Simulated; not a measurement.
Basis sets compared for fac-VBr3(py)3 (C₁₅H₁₅Br₃N₃V). Total charge 0; triplet. Geometry PBE-D4/def2-SVP. The program on 2 threads of AMD EPYC 7R13 on a shared host and a share (18 GiB) of an NVIDIA H100 80GB HBM3; times are rough, and most runs start from earlier orbitals.

Cartesian coordinates in Å:
```
V -0.3043 1.5462 -1.1851
Br 0.4006 3.7718 -0.4795
N -0.7703 -0.5600 -1.2643
C -0.4586 -1.4271 -0.2710
C -0.7771 -2.7864 -0.3236
C -1.4491 -3.2827 -1.4516
C -1.7712 -2.3880 -2.4821
C -1.4190 -1.0397 -2.3573
H 0.0683 -1.0041 0.5965
H -0.4984 -3.4417 0.5140
H -1.7162 -4.3478 -1.5251
H -2.2964 -2.7227 -3.3881
H -1.6509 -0.2996 -3.1368
Br 0.5468 1.5255 -3.4832
N -1.1969 1.3054 0.8561
C -0.5873 1.7312 1.9846
C -1.1292 1.5471 3.2618
C -2.3660 0.8999 3.3886
C -3.0095 0.4689 2.2204
C -2.3963 0.6883 0.9823
H 0.3571 2.2752 1.8470
H -0.5839 1.9229 4.1396
H -2.8245 0.7456 4.3773
H -3.9895 -0.0288 2.2551
H -2.8870 0.4026 0.0400
Br -2.5630 2.1330 -1.9585
N 1.7308 0.7916 -0.6109
C 2.2379 -0.2671 -1.2894
C 3.4974 -0.8114 -1.0209
C 4.2889 -0.2413 -0.0137
C 3.7819 0.8702 0.6720
C 2.5105 1.3527 0.3408
H 1.6150 -0.6589 -2.1053
H 3.8505 -1.6683 -1.6127
H 5.2861 -0.6446 0.2192
H 4.3653 1.3797 1.4527
H 2.1075 2.2624 0.8114
```

Single mean-field runs in def2-SVP, def2-TZVP are fitted with def2-universal-jkfit.

Binding counts from free atoms (V quartet, Br doublet, N quartet, C triplet, H doublet) in the same basis, without a counterpoise term.

| level | functions | energy (Eh) | HOMO (eV) | LUMO (eV) | binding per atom (eV) | wall time |
| --- | --- | --- | --- | --- | --- | --- |
| PBE-D4/def2-SVP | 454 | -9407.7421 | -3.97 | -3.59 | – | 13 s |
| PBE0-D4/def2-SVP | 454 | -9408.0690 | -5.82 | -2.38 | 4.90 | 17 s |

(1) Estimate the rows for PBE-D4/def2-TZVP (with forces), PBE0-D4/def2-TZVP.

Answers

(1) 
| level | functions | energy (Eh) | HOMO (eV) | LUMO (eV) | binding per atom (eV) | wall time |
| --- | --- | --- | --- | --- | --- | --- |
| PBE-D4/def2-TZVP (with forces) | 837 | -9409.5873 | -4.14 | -3.74 | – | 19 s |
| PBE0-D4/def2-TZVP | 837 | -9409.9040 | -5.96 | -2.46 | – | 21 s |
